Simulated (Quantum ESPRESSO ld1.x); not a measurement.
The run below uses ld1.x (Quantum ESPRESSO 7.5).

```
 &input
    zed=21.0,
    iswitch=1,
    rel=2,
    dft='PBE',
    config='[Ar] 3d1',
    cau_fact=102.777,
    rel_dist='average',
    lsmall=.true.,
    prefix='ld1',
    max_out_wfc=37,
    file_charge='ld1.rho',
 /
```

It prints (banner and zero overlaps left out):

```
     Program LD1 v.7.5 starts

     --------------------------- All-electron run ----------------------------

     dirac relativistic calculation

     atomic number is 21.00
     dft =PBE   lsd =0 sic =0 latt =0  beta=0.20 tr2=1.0E-14
     Exchange-correlation= PBE
                           (   1   4   3   4   0   0   0)
     mesh =1957 r(mesh) =  99.83088 a.u. xmin = -8.00 dx = 0.00800
     1 Ry =  13.60569312 eV, c = 102.77700000

     n l j   nl                  e(Ry)          e(Ha)          e(eV)
     Spin orbit split results
     1 0 0.5 1S 1( 2.00)      -325.8078      -162.9039     -4432.8413
     2 0 0.5 2S 1( 2.00)       -36.2689       -18.1344      -493.4633
     2 1 0.5 2P 1( 2.00)       -30.1050       -15.0525      -409.5999
     2 1 1.5 2P 1( 4.00)       -29.4923       -14.7461      -401.2627
     3 0 0.5 3S 1( 2.00)        -5.2117        -2.6058       -70.9082
     3 1 0.5 3P 1( 2.00)        -3.6458        -1.8229       -49.6033
     3 1 1.5 3P 1( 4.00)        -3.5781        -1.7891       -48.6831
     3 2 1.5 3D 1( 0.40)        -1.3127        -0.6564       -17.8608
     3 2 2.5 3D 1( 0.60)        -1.3081        -0.6540       -17.7975
     Averaged results
     1 0     1S 1( 2.00)      -325.8078      -162.9039     -4432.8413
     2 0     2S 1( 2.00)       -36.2689       -18.1344      -493.4633
     2 1     2P 1( 6.00)       -29.6965       -14.8483      -404.0418
     3 0     3S 1( 2.00)        -5.2117        -2.6058       -70.9082
     3 1     3P 1( 6.00)        -3.6007        -1.8003       -48.9898
     3 2     3D 1( 1.00)        -1.3100        -0.6550       -17.8228

     final scf error:  2.2E-15 reached in  22 iterations

     Etot =   -1532.514965 Ry,    -766.257482 Ha,  -20850.928315 eV

     Ekin =    1558.033871 Ry,     779.016935 Ha,   21198.130717 eV
     Encl =   -3632.704394 Ry,   -1816.352197 Ha,  -49425.461193 eV
     Eh   =     619.677333 Ry,     309.838667 Ha,    8431.139633 eV
     Exc  =     -77.521774 Ry,     -38.760887 Ha,   -1054.737472 eV
```

Run on one thread of a shared host, so times are rough (Intel(R) Xeon(R) Processor @ 2.60GHz): 0.56 s of CPU time, 0.62 s wall, 22 iterations on 1957 mesh points.
